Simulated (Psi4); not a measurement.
H$_{3}$F$_{2}$GaO$_{2}$ (SMILES O.[OH][Ga]([F])[F]), singlet, at a GFN2-xTB geometry (such geometries of metal compounds can be far from the true shape), atoms displaced at random by about 0.08 Å a coordinate; HF/6-31G, gradient (Psi4).

Here is a job for Psi4.
```
memory 2 GB

molecule mol {
0 1
Ga    0.088614   -0.145624   -0.111805
F     0.938317    1.664701    0.023851
F     0.890369   -1.480209    0.711040
O    -0.801864   -0.116918   -1.540502
H    -0.705079   -0.808776   -2.203833
O    -1.301667    0.341846    1.217621
H    -2.170545    0.836491    0.667463
H    -1.171949    0.918476    1.930975
symmetry c1
no_reorient
no_com
}

set {
  basis 6-31g
  reference rhf
}

gradient('scf')
print_variables()
```

### Question
Write the output that Psi4 gives for this input, abridged.

### Answer

```
gradient() will perform analytic gradient computation.

   => Loading Basis Set <=

    Name: 6-31G
    Role: ORBITAL
    Keyword: BASIS

         ---------------------------------------------------------
                                   SCF
               by Justin Turney, Rob Parrish, Andy Simmonett
                          and Daniel G. A. Smith
                              RHF Reference
         ---------------------------------------------------------

  ==> Geometry <==

    Molecular point group: c1
    Full point group: C1

    Geometry (in Angstrom), charge = 0, multiplicity = 1:

       Center              X                  Y                   Z               Mass
    ------------   -----------------  -----------------  -----------------  -----------------
         GA           0.088614000000    -0.145624000000    -0.111805000000    68.925573500000
         F            0.938317000000     1.664701000000     0.023851000000    18.998403162730
         F            0.890369000000    -1.480209000000     0.711040000000    18.998403162730
         O           -0.801864000000    -0.116918000000    -1.540502000000    15.994914619570
         H           -0.705079000000    -0.808776000000    -2.203833000000     1.007825032230
         O           -1.301667000000     0.341846000000     1.217621000000    15.994914619570
         H           -2.170545000000     0.836491000000     0.667463000000     1.007825032230
         H           -1.171949000000     0.918476000000     1.930975000000     1.007825032230

  Running in c1 symmetry.

  Rotational constants: A =      0.10832  B =      0.09577  C =      0.09180 [cm^-1]
  Rotational constants: A =   3247.46731  B =   2871.13720  C =   2752.10114 [MHz]
  Nuclear repulsion =  423.561264023529077

  Charge       = 0
  Multiplicity = 1
  Electrons    = 68
  Nalpha       = 34
  Nbeta        = 34

  ==> Algorithm <==

  SCF Algorithm Type is DF.
  DIIS enabled.
  MOM disabled.
  Fractional occupation disabled.
  Guess Type is SAD.
  Energy threshold   = 1.00e-08
  Density threshold  = 1.00e-08
  Integral threshold = 1.00e-12

  ==> Primary Basis <==

  Basis Set: 6-31G
    Blend: 6-31G
    Number of shells: 37
    Number of basis functions: 71
    Number of Cartesian functions: 71
    Spherical Harmonics?: false
    Max angular momentum: 2

   => Loading Basis Set <=

    Name: (6-31G AUX)
    Role: JKFIT
    Keyword: DF_BASIS_SCF

  ==> Integral Setup <==

[...]
  @DF-RHF Final Energy: -2272.80217856714762
    Total Energy =                      -2272.8021785671480757
[...]
         GA           0.088614000000    -0.145624000000    -0.111805000000    68.925573500000
         F            0.938317000000     1.664701000000     0.023851000000    18.998403162730
         F            0.890369000000    -1.480209000000     0.711040000000    18.998403162730
         O           -0.801864000000    -0.116918000000    -1.540502000000    15.994914619570
         H           -0.705079000000    -0.808776000000    -2.203833000000     1.007825032230
         O           -1.301667000000     0.341846000000     1.217621000000    15.994914619570
         H           -2.170545000000     0.836491000000     0.667463000000     1.007825032230
         H           -1.171949000000     0.918476000000     1.930975000000     1.007825032230

  Nuclear repulsion =  423.561264023529077

  ==> Basis Set <==

  Basis Set: 6-31G
    Blend: 6-31G
    Number of shells: 37
    Number of basis functions: 71
    Number of Cartesian functions: 71
    Spherical Harmonics?: false
    Max angular momentum: 2

  ==> DFJKGrad: Density-Fitted SCF Gradients <==

    Gradient:                    1
    J tasked:                  Yes
    K tasked:                  Yes
    wK tasked:                  No
    Integrals threads:           1
    Schwarz Cutoff:          1E-12
    Fitting Condition:       1E-10

   => Auxiliary Basis Set <=

  Basis Set: (6-31G AUX)
    Blend: CC-PVDZ-JKFIT
    Number of shells: 170
    Number of basis functions: 608
    Number of Cartesian functions: 608
    Spherical Harmonics?: false
    Max angular momentum: 3

  -Total Gradient:
     Atom            X                  Y                   Z
    ------   -----------------  -----------------  -----------------
       1       -0.060701515358    -0.071988641826    -0.056843675754
       2        0.025624575020     0.065502032134    -0.002590567746
       3        0.002234260278    -0.006178869537     0.008336063055
       4        0.018775471445     0.035603028024     0.050314163790
       5        0.010666722149    -0.018915611778    -0.003127270839
       6        0.099441659560    -0.047301704507     0.083086938489
       7       -0.077703472770     0.055776682796    -0.043973021627
       8       -0.018337700340    -0.012496915299    -0.035202629379

  Variable Map:
  ----------------------------------------------------------------------------
[...]
  Array Variable Map:
  ----------------------------------------------------------------------------
[...]
[...]
```
